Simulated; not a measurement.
Reaction (formal exchange of groups at a Ge–C bond): `[AlH2][CH2][GeH3]` + `C=NC` → `C/N=[CH]\[GeH3]` + `[CH3][AlH2]`

Gas-phase electronic energies from the program, PBE0-D4/def2-TZVP geometries. CCSD(T)/CBS adds triple-zeta CCSD(T) − MP2 to the extrapolated MP2 energy (def2 sets, frozen cores). This one scheme is used for every species. Functionals use def2-TZVPP. B3LYP here is the variant with VWN-RPA as its local correlation; programs differ in this. For Ge outer-core shells are correlated without core-valence functions, which leaves a few kJ/mol of doubt a bond. Scalar relativity is left out up to krypton.

```tsv
level	ΔE (kcal/mol)	difference from CCSD(T)/CBS
PBE-D4	3.3	-2.0
r2SCAN-D4	3.9	-1.4
PBE0-D4	4.5	-0.8
B3LYP-D4	3.9	-1.4
ωB97X-V	4.8	-0.5
ωB97M-V	4.7	-0.6
PBE	3.4	-1.9
HF/def2-TZVPP	6.8	1.5
MP2/def2-TZVPP	5.7	0.4
SCS-MP2/def2-TZVPP	5.8	0.5
CCSD/def2-TZVPP	5.7	0.4
CCSD(T)/def2-TZVPP	5.3	0.0
HF/def2-QZVPP	6.9	1.6
MP2/def2-QZVPP	5.7	0.4
SCS-MP2/def2-QZVPP	5.7	0.4
MP2/CBS(def2)	5.7	0.4
CCSD(T)/CBS	5.3	0
```

Largest T1 diagnostic among the species: 0.012.

In def2-TZVPP, CCSD(T) changes the Hartree–Fock value by −1.5 kcal/mol (the triples alone add −0.4 kcal/mol) and MP2 changes it by −1.1 kcal/mol. From PBE to PBE0 (25 % exact exchange), in def2-TZVPP and without D4, ΔE moves by +1.2 kcal/mol.

CCSD(T)/CBS has its own doubt, a few kJ/mol and more with outer-core shells, so smaller differences from it don't rank the levels.

Wall times of runs on species here (7 to 11 atoms): PBE-D4/def2-TZVPP single point (4 runs), 1.3 to 2.3 s each on 2 to 4 threads; B97M-V/def2-TZVPP single point (3 runs), 4.2 to 8 s each on 2 to 4 threads; PBE0-D4/def2-TZVP relaxation (4 runs), 4.3 to 23 s each on 2 to 4 threads; CCSD(T)/def2-QZVPP single point, 6.2 min on 2 threads. The processor was Arm Neoverse V1 (where recorded). Some hosts were shared, so the times are rough. The program was a development build.
